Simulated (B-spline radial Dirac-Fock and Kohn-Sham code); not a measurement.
# Lr⁹⁺: M4-N45N45 lines in intermediate coupling

System: the Lr⁹⁺ ion, configuration 1s2 2s2 2p6 3s2 3p6 3d10 4s2 4p6 4d10 4f14 5s2 5p6 5d10 5f8 6s2 6p6.

These are calculated numbers from a B-spline atomic structure program; the model is Dirac-Fock (average of configuration) total-energy differences with a finite nucleus, the Breit interaction including its frequency dependence, and self-energy and vacuum-polarisation corrections. The two-hole levels come from diagonalising the Coulomb interaction among the jj configurations; intensities are independent-particle Coulomb rates. Kinetic energies are from the vacuum level. Correlation energy is missing from these numbers. Open outer shells are spectators and are not coupled to the holes.

```tsv
kinetic energy (eV)	J	leading jj holes (weight)	leading LS term (weight)	intensity (%)
2551.8	0	N4N4 (1.00)	³P0 (0.54)	8.5
2565.7	2	N4N4 (1.00)	³F2 (0.63)	25.8
2638.1	4	N4N5 (1.00)	¹G4 (0.84)	28.6
2639.0	1	N4N5 (1.00)	³P1 (1.00)	8.9
2641.4	2	N4N5 (1.00)	³P2 (0.51)	13.3
2646.9	3	N4N5 (1.00)	³F3 (1.00)	14.3
2707.0	0	N5N5 (1.00)	¹S0 (0.54)	0.1
2718.8	2	N5N5 (1.00)	¹D2 (0.48)	0.4
2723.7	4	N5N5 (1.00)	³F4 (0.84)	0.2
```

The strongest line, by its leading LS label ¹G4, lies at 2638.1 eV. The mean weight of the leading component is 1.00 in jj and 0.71 in LS coupling, so jj labels describe these levels better.
